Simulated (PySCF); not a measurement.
# Telling isomers of C7H7FO2 apart by NMR

Level of theory: shieldings: GIAO PBE0/pcSseg-1, geometry: GFN2-xTB, in PySCF 2.14.0 with density-fitted response routines (non-relativistic Hamiltonian, isolated molecule, rapidly exchanging positions averaged, single conformer).

Scale: 1H and 13C against TMS (reference shieldings calculated alike). Splittings of carbon signals by F and P are missing where no couplings were computed. Where no couplings were computed, multiplicities follow the n + 1 count of equivalent neighbours, and m marks all less simple cases (inequivalent or close neighbours, rings, F or P nearby). Shifts are as computed. Against solution values, carbons near 30 ppm lie about +3 ppm off and those near 130 ppm about +5 ppm. Of 1211 compounds with measured shifts, 218 miss one by over three times the rms of a fit or turn the order of signals round; such compounds aren't used in these exercises. OH and NH positions are gas-phase values without hydrogen bonding to other molecules.

(1) Tabulate the signals of `Cc1cc(C(=O)F)oc1C`, `Cc1cc(C)c(C(=O)F)o1`, `C=C[C@@H]1OC(=O)C(C)=C1F`, `C=CCc1coc(F)c1O` and their relative energies.

(2) What is the quickest way to tell Cc1cc(C(=O)F)oc1C from Cc1cc(C)c(C(=O)F)o1?

(3) What is the quickest way to tell Cc1cc(C)c(C(=O)F)o1 from C=CCc1coc(F)c1O?

(4) What is the quickest way to tell C=C[C@@H]1OC(=O)C(C)=C1F from C=CCc1coc(F)c1O?

Results:

(1) 
```tsv
SMILES	carbon types	δC	δH	E rel. (kcal/mol)
Cc1cc(C(=O)F)oc1C	4×C 1×CH 2×CH3	164.7, 155.6, 143.1, 136.1, 125.7, 14.4, 11.9	7.45 (m, 1H), 2.49 (s, 3H), 2.25 (s, 3H)	1.7
Cc1cc(C)c(C(=O)F)o1	4×C 1×CH 2×CH3	164.9, 157.0, 151.5, 140.9, 120.2, 16.8, 15.2	6.37 (s, 1H), 2.59 (s, 3H), 2.47 (s, 3H)	0.0
C=C[C@@H]1OC(=O)C(C)=C1F	3×C 2×CH 1×CH2 1×CH3	185.8, 174.4, 143.3, 128.6, 113.9, 82.9, 9.1	5.82 (m, 1H), 5.82 (m, 1H), 5.74 (m, 1H), 5.08 (m, 1H), 1.97 (s, 3H)	23.7
C=CCc1coc(F)c1O	3×C 2×CH 2×CH2	154.8, 148.2, 131.8, 125.6, 125.2, 118.7, 31.8	6.70 (m, 1H), 6.27 (m, 1H), 5.37 (m, 1H), 5.18 (m, 1H), 3.45 (br s, 1H), 3.30 (d, 2H)	51.6
```

Energies are electronic energies at PBE0/pcSseg-1 on these geometries, without zero-point or thermal terms, each for the one conformer computed, which needn't be the lowest.

(2) Both give the same number of carbon signals, with the same numbers of each carbon type, so the positions decide. The first has an aromatic CH at 136.1 ppm, the second an aromatic CH at 120.2 ppm. Their most deshielded carbons lie at 164.7 and 164.9 ppm. In the proton spectra the most deshielded non-exchanging signals are 7.45 (m, 1H) and 6.37 (s, 1H).

(3) Both give the same number of carbon signals, but DEPT or the intensities differ. The first has a methyl carbon on an aromatic ring (CH3) at 16.8 ppm, the second a terminal =CH2 carbon at 118.7 ppm. Their most deshielded carbons lie at 164.9 and 154.8 ppm.

(4) Both give the same number of carbon signals, but DEPT or the intensities differ. The first has an allylic methyl carbon (CH3) at 9.1 ppm, the second an sp3 CH2 on an aromatic ring at 31.8 ppm. Their most deshielded carbons lie at 185.8 and 154.8 ppm. In the proton spectra the most deshielded non-exchanging signals are 5.82 (m, 1H) and 6.70 (m, 1H).

Time and hardware: 4 timed runs behind this (PBE0/pcSseg-1 NMR shielding; inputs of 17 atoms) needed 33 s to 1.8 min of wall time each, on one thread of Intel Xeon Platinum 8581C (where recorded). Some hosts were shared, so the times are rough.
